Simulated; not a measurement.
Reaction (ligand exchange at the Si–C bond): `FC1=C([SiH3])N1` + `CC(F)S` → `CC(F)S[SiH3]` + `FC1=CN1`

Isolated molecules relaxed with PBE0-D4/def2-TZVP; ΔE leaves out vibrations. CCSD(T)/CBS is the MP2 limit (def2-TZVPP, def2-QZVPP) plus CCSD(T) − MP2 in def2-TZVPP, frozen cores. Functionals use def2-TZVPP. B3LYP here is the variant with VWN-RPA as its local correlation; programs differ in this. Each species was taken in one conformer, which may not be the lowest.

`FC1=C([SiH3])N1`:

Cartesian coordinates in Å:
```
F 0.229 2.704 0.737
C 0.407 1.428 0.591
C 0.041 0.338 0.032
Si -0.844 -1.092 -0.667
N 1.254 0.514 1.184
H -2.007 -0.572 -1.426
H 0.058 -1.844 -1.574
H -1.293 -1.990 0.426
H 2.155 0.514 0.698
```

`CC(F)S`:

Z-matrix (Å, degrees):
```
C
C 1 1.506
H 1 1.090 2 110.4
H 1 1.092 2 110.3 3 120.3
H 1 1.092 2 109.7 3 -120.3
F 2 1.384 1 108.6 3 176.4
S 2 1.800 1 114.3 3 -59.2
H 2 1.094 1 111.4 3 58.9
H 7 1.344 2 96.1 1 -45.3
```

`CC(F)S[SiH3]`:

Cartesian coordinates in Å:
```
C 1.292 0.818 -0.567
C -0.192 1.063 -0.572
F -0.565 1.603 0.643
S -1.199 -0.407 -0.952
Si -0.985 -1.562 0.833
H 1.565 0.082 0.191
H 1.815 1.753 -0.352
H 1.612 0.449 -1.542
H -0.472 1.784 -1.345
H -1.617 -0.906 2.002
H 0.438 -1.852 1.149
H -1.693 -2.825 0.511
```

`FC1=CN1`:

Z-matrix (Å, degrees):
```
C
C 1 1.267
N 1 1.409 2 74.0
F 1 1.294 2 151.2 3 173.8
H 2 1.070 1 161.6 3 -139.1
H 3 1.024 1 109.2 2 -97.1
```

Question: Is it downhill or uphill in electronic energy at CCSD(T)/CBS, and by how much? (An estimate is asked.)

Answer: Computed: Downhill: ΔE = -2.0 kcal/mol.

Question: What do these levels give: PBE-D4, PBE, B3LYP, CCSD(T)/def2-TZVPP, SCS-MP2/def2-QZVPP, CCSD/CBS(def2)? (Best estimate.)

Answer: Computed: PBE-D4 -1.7, PBE -0.9, B3LYP 0.2, CCSD(T)/def2-TZVPP -1.2, SCS-MP2/def2-QZVPP -1.3, CCSD/CBS(def2) -2.1 kcal/mol.

Largest T1 diagnostic among the species: 0.014.

From PBE to PBE0 (25 % exact exchange), in def2-TZVPP and without D4, ΔE moves by −0.8 kcal/mol. The D4 term adds −1.3 kcal/mol with B3LYP and −0.7 kcal/mol with PBE0; it sums over pairs of atoms, weighted by their polarisabilities, and B3LYP, whose exchange is more repulsive, gets the larger term.

Wall times of runs on species here (6 to 12 atoms): PBE-D4/def2-TZVPP single point (4 runs), 1.2 to 7 s each on 2 to 4 threads; PBE0-D4/def2-TZVPP single point (4 runs), 1.1 to 7 s each on 2 to 4 threads; MP2/def2-QZVPP single point (4 runs), 6.5 to 46 s each on 2 to 4 threads; PBE0-D4/def2-TZVP relaxation (4 runs), 17 to 74 s each on 2 to 4 threads; CCSD(T)/def2-TZVPP single point (4 runs), 17 s to 4.6 min each on 2 to 4 threads; PBE0-D4/def2-TZVP vibrational analysis (3 runs), 35 s to 4.3 min each on 2 threads. They ran on various Arm Neoverse and Intel Xeon processors. The hosts were shared, so the times are rough. The program was a development build.
